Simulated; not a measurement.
The numbers below are computed, except where a source is named.
All-electron atom: Hg2+ in [Xe] 4f14 5d10. Level of theory: Dirac Kohn-Sham, PBE, spin-unpolarised, spherical densities, finite nucleus; Fermi nuclear charge, rms radius 5.4648 fm (a radial shooting solver on a logarithmic mesh with Libxc functionals).

Normalised radial functions P(r) = r R(r) (large component), r in bohr:

```
   r/bohr * 4f5/2, o 5p3/2, + 5d5/2 (the largest magnitude, 1.48, reaches the edge; | marks zero, & curves that meet)
 0.001278                             &
 0.001704                             &
 0.002255                             &
 0.003007                             &
 0.004011                             &
 0.005307                             &o
 0.007078                             &o
 0.009365                             &o
  0.01249                             & o
  0.01666                             &  o
  0.02204                             &   o
   0.0294                             *+   o
   0.0389                             * +  o
  0.05189                             |* +o
   0.0692                             |o* +
  0.09156                         o   |   *+
   0.1221                      o      |    +  *
   0.1629                       o     |  +         *
   0.2155                           + |o                  *
   0.2874                      +      |        o               *
   0.3803                     +       |          o               *
   0.5073                          +  |o                      *
   0.6766                o            |     +          *
   0.8952        o                    |         *   +
    1.194           o                 |   *            +
    1.592                   o         |*            +
    2.107                         o   *        +
     2.81                            o*    +
    3.718                             & +
    4.959                             &
```

4f5/2: eigenvalue -117.10 eV, 0 radial nodes, <r> = 0.479 bohr, 90 % of the charge inside 0.767 bohr. 5p3/2: eigenvalue -80.863 eV, 3 radial nodes at r = 0.0741, 0.212, 0.517 bohr, <r> = 1.07 bohr, 90 % of the charge inside 1.55 bohr. 5d5/2: eigenvalue -28.022 eV, 2 radial nodes at r = 0.192, 0.553 bohr, <r> = 1.47 bohr, 90 % of the charge inside 2.25 bohr.

Time and hardware: the run behind this took 0.14 s (wall time) on one thread (processor not recorded).
